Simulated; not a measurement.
**Nudged elastic band run: Hf₄H₂CS₈**

The input (input.yaml):

```yaml
crystal:
  lattice:
    - [7.3, 0.0, 0.0]
    - [-3.65, 6.321985, 0.0]
    - [0.0, 0.0, 13.9]
  atoms:
    - { symbol: Hf, position: [0.04145876, 0.02936969, 0.1633937] }
    - { symbol: S, position: [0.36439823, 0.18289739, 0.2750888] }
    - { symbol: S, position: [0.1892554, 0.35832601, 0.06924176] }
    - { symbol: Hf, position: [0.02619108, 0.52133837, 0.20060646] }
    - { symbol: S, position: [0.38808135, 0.68921384, 0.27747338] }
    - { symbol: S, position: [0.19244846, 0.83392128, 0.07480736] }
    - { symbol: Hf, position: [0.53135835, 0.01603216, 0.17041795] }
    - { symbol: S, position: [0.85812944, 0.15953578, 0.27757109] }
    - { symbol: S, position: [0.71352012, 0.35482676, 0.0748152] }
    - { symbol: Hf, position: [0.51805227, 0.50584426, 0.16338997] }
    - { symbol: S, position: [0.84184252, 0.70567865, 0.28134144] }
    - { symbol: S, position: [0.7025066, 0.84492141, 0.06642381] }
    - { symbol: C, position: [-0.04001594, 0.5892575, 0.35324634] }
    - { symbol: H, position: [-0.16134593, 0.46247692, 0.39730349] }
    - { symbol: H, position: [0.08730749, 0.71188496, 0.39660564] }
basis:
  ecutwfc: 420.0
kpoints:
  mp_grid: { grid: [2, 2, 1] }
hamiltonian:
  xc: pbe
scf:
  occupations: { method: gaussian, width: 0.02 }
  lower_state_search: "off"
neb:
  images: 5
  f_tol: 0.05
  initial_path: idpp
  max_iterations: 80
  optimiser: lbfgs
  final_atoms:
    - { symbol: Hf, position: [0.02563061, 0.03630378, 0.15748087] }
    - { symbol: S, position: [0.40160607, 0.1970208, 0.30537496] }
    - { symbol: S, position: [0.2303358, 0.37519649, 0.08206592] }
    - { symbol: Hf, position: [0.03376238, 0.52095921, 0.18671762] }
    - { symbol: S, position: [0.37061591, 0.70256183, 0.28812299] }
    - { symbol: S, position: [0.20445937, 0.85568172, 0.08081839] }
    - { symbol: Hf, position: [0.53975997, 0.01622409, 0.17888135] }
    - { symbol: S, position: [0.87750939, 0.17156493, 0.27904038] }
    - { symbol: S, position: [0.70110548, 0.36602951, 0.07894827] }
    - { symbol: Hf, position: [0.56714726, 0.53001255, 0.19983196] }
    - { symbol: S, position: [0.867425, 0.77794307, 0.30713793] }
    - { symbol: S, position: [0.69341837, 0.84863899, 0.07069859] }
    - { symbol: C, position: [-0.17253375, 0.52076253, 0.29904132] }
    - { symbol: H, position: [0.18584772, 1.049934, 0.30645369] }
    - { symbol: H, position: [-0.21715494, 0.44008176, 0.36859441] }
  order_check: true
```

Command:

```bash
$ dft run input.yaml --threads 2 --pin off --max-ram 5120MiB --backend cpu --events-out ev --progress --plain --runs-dir out
```

Output, in part (warnings, iteration lines):

```
NEB end point (image 0): max|allowed force component| = 1.319e-2 eV/Å (the criterion of neb.relax_end_points is 1.000e-2)
NEB end point (image 6): max|allowed force component| = 2.940e-2 eV/Å (the criterion of neb.relax_end_points is 1.000e-2)
NEB iter   1: max|band force component| = 3.793e0 eV/Å  barrier→ = 6.1156 eV  barrier← = 4.0606 eV  Δτ_max = 0.0666 Å  (70 SCF iters)
NEB iter   2: max|band force component| = 3.068e0 eV/Å  barrier→ = 5.8170 eV  barrier← = 3.7620 eV  Δτ_max = 0.2000 Å  (47 SCF iters)
NEB iter   3: max|band force component| = 3.041e0 eV/Å  barrier→ = 5.0029 eV  barrier← = 2.9479 eV  Δτ_max = 0.1782 Å  (52 SCF iters)
NEB iter   4: max|band force component| = 3.804e0 eV/Å  barrier→ = 4.5102 eV  barrier← = 2.4552 eV  Δτ_max = 0.0578 Å  (53 SCF iters)
NEB iter   5: max|band force component| = 1.615e0 eV/Å  barrier→ = 4.3753 eV  barrier← = 2.3203 eV  Δτ_max = 0.0802 Å  (47 SCF iters)
NEB iter   6: max|band force component| = 2.225e0 eV/Å  barrier→ = 4.1400 eV  barrier← = 2.0850 eV  Δτ_max = 0.0322 Å  (42 SCF iters)
NEB iter   7: max|band force component| = 1.376e0 eV/Å  barrier→ = 4.0342 eV  barrier← = 1.9792 eV  Δτ_max = 0.1019 Å  (37 SCF iters)
NEB iter   8: max|band force component| = 3.524e0 eV/Å  barrier→ = 3.6277 eV  barrier← = 1.5727 eV  Δτ_max = 0.0528 Å  (43 SCF iters)
[... lines left out ...]
NEB iter  80: max|band force component| = 2.257e0 eV/Å  barrier→ = 4.4057 eV  barrier← = 2.3507 eV  CI = image 2  Δτ_max = 0.0326 Å  (36 SCF iters)
Error: NEB band did not converge after 80 iterations: max|band force component| = 2.26e0 eV/Å (threshold 5.0e-2); raise `neb.max_iterations` in a new run, which can start from the last band evaluated (`neb.initial_path`, with `crystal.atoms` and `neb.final_atoms` set to its first and last images), …
```

It did not converge within its limit. The band didn't meet its force threshold, so its energies are provisional: the largest band force was still 2.26 eV/Å, and over the last iterations the top moved between 4.34 and 4.41 eV. Neighbouring images lie up to 2.0 Å apart, so the band is torn or far too coarse. Inner images lie below an end point, which means an intermediate or an end that isn't the lowest structure nearby. Limits of this set-up: coarse k mesh, slab without dipole correction, a typed lattice constant that wasn't relaxed here.

Final band (atoms are numbered from 1 in the order of the input):

```csv
image,path coordinate (Å),energy (eV),C13–H14 (Å),Hf1–H14 (Å),S2–H14 (Å)
0,0.00,0.00,1.09,4.87,3.46
1,2.03,1.81,1.08,4.36,4.02
2,3.72,4.41,1.92,3.44,3.55
3,5.15,2.30,2.66,3.56,4.01
4,6.42,2.05,2.64,3.50,3.36
5,7.75,1.95,2.51,2.65,2.27
6,9.10,2.06,3.42,2.36,1.39
```

Time of the run: 39 min on 2 threads of AMD EPYC 7B13 (Zen 3) (shared host), peak memory 1.9 GiB.
